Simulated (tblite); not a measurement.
C13H11N3Si.
Atom-mapped SMILES: `[SiH3:1][c:2]1[cH:3][cH:4][c:5]2[cH:6][c:7](-[c:8]3[n:9][cH:10][n:11][cH:12][n:13]3)[cH:14][cH:15][c:16]2[cH:17]1` (hydrogens: H18, H19, H20 on Si1; H21 on C3; H22 on C4; H23 on C6; H24 on C10; H25 on C12; H26 on C14; H27 on C15; H28 on C17)

Geometry (GFN2-xTB, Å), atoms numbered from 1 in this order:
```
atom  x, y, z in Å
Si1    5.2977    0.2082    0.2841
C2     3.4313    0.0961    0.0164
C3     2.9089   -0.0911   -1.2819
C4     1.5652   -0.1654   -1.5081
C5     0.6474   -0.0547   -0.4404
C6    -0.7412   -0.1314   -0.6357
C7    -1.6087   -0.0206    0.4302
C8    -3.0463   -0.1019    0.2161
N9    -3.8558    0.0090    1.2745
C10   -5.1429   -0.0725    1.0172
N11   -5.6830   -0.2510   -0.1785
C12   -4.8009   -0.3495   -1.1617
N13   -3.4946   -0.2842   -1.0311
C14   -1.1035    0.1734    1.7367
C15    0.2405    0.2500    1.9478
C16    1.1531    0.1382    0.8737
C17    2.5464    0.2084    1.0621
H18    5.7369    1.5819    0.0246
H19    5.5979   -0.1638    1.6670
H20    5.9611   -0.7061   -0.6470
H21    3.5979   -0.1798   -2.1100
H22    1.1801   -0.3121   -2.5074
H23   -1.1376   -0.2791   -1.6290
H24   -5.8211    0.0144    1.8582
H25   -5.1910   -0.4967   -2.1622
H26   -1.8080    0.2569    2.5492
H27    0.6322    0.3981    2.9442
H28    2.9172    0.3527    2.0679
```

Calculated harmonic vibrations of the isolated species, GFN2-xTB (tblite), most abundant isotopes, no scaling. Against measured fundamentals such values can be off by several per cent, at times by over 20. Modes of hydrogen on silicon can be 10 to 20 % off. One conformer, not necessarily the lowest. The optimisation stopped once no atom felt more than 0.01 eV/Å.

Lowest wavenumbers of the output (negative numbers stand for imaginary wavenumbers):
```
mode    cm-1
  1     -20.6
  2      34.8
  3      40.7
  4      85.4
  5      89.6
  6     158.8
  7     163.0
  8     166.2
  9     241.9
 10     268.1
```

Question: Is this structure a minimum?

Answer: Not by this Hessian. 1 mode is imaginary beyond 20i (21i cm⁻¹), so at this level the point lies at or near a first-order saddle. The curvature is small, so loose convergence or finite differences may be the whole cause.

Question: Which atoms move in the imaginary mode?

Answer: 21i: H18 (Si–H hydrogen) 36 %, H20 (Si–H hydrogen) 31 %, H19 (Si–H hydrogen) 30 %. These are shares of the mass-weighted motion.

Question: What is the remedy?

Answer: Step along that mode in both directions, optimise again with tighter thresholds and repeat the frequencies. The zero-point energy of this point (125.0 kcal/mol) counts the 77 real modes alone, and thermal corrections from it aren't those of a minimum.

Hardware: Arm Neoverse V1, one thread, shared host with 32 logical CPUs at a one-minute load of 9.0. Cost: 2.5 s. The figure is for the frequency step alone.
